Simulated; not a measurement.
Neutral manganese, configuration [Ar] 3d5 4s2 (the NIST ground configuration).

Method: scalar-relativistic Kohn-Sham, PBE, spin-unpolarised, spherical densities, point nucleus; computed with a radial shooting solver on a logarithmic mesh with Libxc functionals.

Energy parts (eV):
part                      energy
total                 -31518.834
kinetic                31866.713
electron-nucleus      -75239.563
Hartree                13266.879
exchange-correlation   -1412.863

Orbitals (lengths in bohr, moments of r in powers of bohr):
orbital,occ.,eigenvalue (eV),<r^4>
1s,2,-6429.549,0.00006401
2s,2,-743.9484,0.01488
2p,6,-630.1888,0.01151
3s,2,-85.8794,1.139
3p,6,-54.5932,1.645
3d,5,-6.7711,12.46
4s,2,-5.1072,215.0

The highest occupied level is 4s at -5.107 eV. The density falls to 0.001 e/bohr^3 at r = 4.54 bohr.

The calculation behind this took 0.12 s of wall time on one thread (processor not recorded).
